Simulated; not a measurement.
Reactions of `[NH2][AlH][SiH2]O`.

Gas-phase electronic energies from the program, PBE0-D4/def2-TZVP geometries. CCSD(T)/CBS is the MP2 limit (def2-TZVPP, def2-QZVPP) plus CCSD(T) − MP2 in def2-TZVPP, frozen cores. This one scheme is used for every species. Functionals use def2-TZVPP. B3LYP here is the variant with VWN-RPA as its local correlation; programs differ in this. No spin–orbit coupling; open shells (•) take unrestricted orbitals. For As outer-core shells are correlated without core-valence functions, which leaves a few kJ/mol of doubt a bond. Scalar relativity is left out up to krypton. Each species was taken in one conformer, which may not be the lowest.

| reaction | B3LYP-D4 (kJ/mol) | HF/CBS(def2) (kJ/mol) |
| --- | --- | --- |
| `[NH2][AlH][SiH2]O` + `O[SiH](Cl)Cl` → `O[SiH2]O[SiH](Cl)Cl` + `[NH2][AlH2]` | -142 | -166 |
| `[NH2][AlH][SiH2]O` + `[SiH3]Cl` → `[NH2][AlH][SiH2][SiH2]Cl` + H₂O | 52 | 87 |
| `[NH2][AlH][SiH2]O` + `[AsH3]` → `O[SiH2][AsH2]` + `[NH2][AlH2]` | -35 | -40 |
| `[NH2][AlH][SiH2]O` → `O[SiH2][NH][AlH2]` | -80 | -99 |
| `[NH2][AlH][SiH2]O` + H₂ → `O[SiH2][AlH2]` + NH₃ | 81 | 59 |
| `[NH2][AlH][SiH2]O` + SiH₄ → `O[SiH2][AlH][SiH3]` + NH₃ | 96 | 106 |
| `[NH2][AlH][SiH2]O` → `[NH2][AlH]`• + `O[SiH2]`• | 282 | 205 |
| `[NH2][AlH][SiH2]O` + `C[SiH2]Cl` → `[NH2][AlH][CH2][SiH2]Cl` + `O[SiH3]` | -25 | -26 |
| `[NH2][AlH][SiH2]O` + H₂ → `[NH2][AlH][SiH3]` + H₂O | 50 | 43 |
| `[NH2][AlH][SiH2]O` → `[NH2][AlH2]` + `O[SiH]` | 167 | 158 |

Problem. Give the CCSD(T)/CBS values in the same order. (Best estimate.)

Solution. The program gave: -142, 49, -38, -84, 81, 93, 302, -28, 46, 173 kJ/mol.

Largest T1 diagnostic: 0.016, for `O[SiH]`.

Wall times of runs on species here (2 to 12 atoms): PBE0-D4/def2-TZVPP single point (22 runs), 0.05 to 8.5 s each on 2 to 4 threads, plus one NVIDIA H100 GPU for one of the runs; PBE0-D4/def2-TZVP vibrational analysis (17 runs), 0.15 s to 2.3 min each on 2 to 4 threads. They ran on various AMD EPYC, Arm Neoverse and Intel Xeon processors (where recorded). Some hosts and some GPUs were shared, so the times are rough. The program was a development build.
